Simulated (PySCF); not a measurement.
Al(H)2(Cl)(HOMe) (CH6AlClO), SMILES OC.[AlH2][Cl] (of its parts, which are bonded in the computed structure), neutral, multiplicity 1.

The structure is a stationary point at r2SCAN-D4/def2-SVP. The structure was generated by enumeration; whether it is a known compound was not checked.

Calculation: TDDFT-PBE0/def2-SVPD (PySCF).

Vertical excitations. Isolated molecule, no solvent.

Q: Estimate the UV-visible absorptions. (An estimate is asked for; the answer gives what the named calculation found.)

A: 
| state | energy (eV) | λ (nm) | f | main pairs |
|---|---|---|---|---|
| S1 | 5.85 | 212 | 0.003 | HOMO→LUMO 96 % |
| S2 | 6.89 | 180 | 0.002 | HOMO→LUMO+1 80 %, HOMO→LUMO+2 14 % |
| S3 | 7.00 | 177 | 0.050 | HOMO−1→LUMO 96 % |
| S4 | 7.15 | 174 | 0.006 | HOMO−2→LUMO 94 % |
| S5 | 7.31 | 170 | 0.008 | HOMO→LUMO+2 45 %, HOMO→LUMO+3 26 %, HOMO−3→LUMO 17 %, HOMO→LUMO+1 8 % |
| S6 | 7.34 | 169 | 0.012 | HOMO−3→LUMO 77 % |
| S7 | 7.53 | 165 | 0.048 | HOMO→LUMO+3 54 %, HOMO→LUMO+2 29 %, HOMO→LUMO+4 9 % |
| S8 | 7.80 | 159 | 0.051 | HOMO−1→LUMO+1 73 % |
| S9 | 7.84 | 158 | 0.059 | HOMO→LUMO+4 75 % |
| S10 | 8.07 | 154 | 0.078 | HOMO−2→LUMO+1 78 % |
| T1 | 5.64 | 220 | 0 | HOMO→LUMO 87 % |
| T2 | 6.58 | 189 | 0 | HOMO→LUMO+1 57 %, HOMO→LUMO+2 27 %, HOMO→LUMO 9 % |
| T3 | 6.73 | 184 | 0 | HOMO−1→LUMO 72 %, HOMO−3→LUMO 11 % |
| T4 | 6.84 | 181 | 0 | HOMO→LUMO+3 60 %, HOMO→LUMO+4 16 % |
Triplets are in the Tamm–Dancoff approximation, which puts them higher than full response would, so one can lie above its singlet here.
